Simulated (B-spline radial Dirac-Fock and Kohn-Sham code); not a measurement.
**Magnetic form factor of the 6d shell of Bh²⁺**

System: the Bh²⁺ ion, configuration [Rn] 5f14 6d4 7s1 (predicted ground configuration).

These are calculated numbers from a radial atomic solver; the model is configuration-average Dirac-Fock orbitals. ⟨j_K⟩ is the integral of the 6d radial density with the spherical Bessel function j_K(4πsr), s = sin θ/λ.

```tsv
s (Å⁻¹)	⟨j0⟩	⟨j2⟩	⟨j4⟩
0	1.0000	0.0000	0.0000
0.05	0.9219	0.0307	0.0004
0.1	0.7215	0.1039	0.0053
0.15	0.4757	0.1790	0.0207
0.2	0.2556	0.2235	0.0467
0.25	0.0979	0.2279	0.0763
0.3	0.0063	0.2010	0.1012
0.35	-0.0340	0.1577	0.1159
0.4	-0.0415	0.1112	0.1193
0.45	-0.0321	0.0699	0.1130
0.5	-0.0167	0.0376	0.1001
0.6	0.0106	0.0010	0.0663
0.7	0.0223	-0.0083	0.0351
0.8	0.0214	-0.0045	0.0136
0.9	0.0146	0.0027	0.0020
1	0.0070	0.0084	-0.0022
1.1	0.0014	0.0112	-0.0020
1.2	-0.0017	0.0113	0.0003
1.4	-0.0021	0.0072	0.0052
1.6	0.0008	0.0024	0.0070
```

Radial moments of the shell: ⟨r²⟩ = 4.411, ⟨r⁴⟩ = 32.05, ⟨r⁶⟩ = 362.2 in powers of bohr.
